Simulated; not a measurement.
The numbers below are computed, except where a source is named.
Problem. Coulomb parameter of the 5f shell of the uranium ion U2+ in the model configuration [Rn] 5f3 7s1, as a second difference U = [E(n + 1) + E(n - 1) - 2 E(n)] / (1)^2 with all orbitals relaxed. "Bare": the charge of the atom changes with n. "Screened": the 7s shell takes up the change at fixed total charge, which measures U(5f,5f) + U(7s,7s) - 2 U(5f,7s). Level of theory: scalar-relativistic Kohn-Sham, PBE, spin-unpolarised, spherical densities, finite nucleus; Fermi nuclear charge, rms radius 5.8571 fm (a radial shooting solver on a logarithmic mesh with Libxc functionals). Estimate both.

Solution. U(bare) = 12.322 eV, U(screened by 7s) = 3.287 eV, against the Slater integral F0(5f,5f) = 17.348 eV with frozen orbitals.

Cost: 5 timed runs behind this needed 0.18 to 0.19 s of wall time each (median 0.19 s), on one thread (processor not recorded).
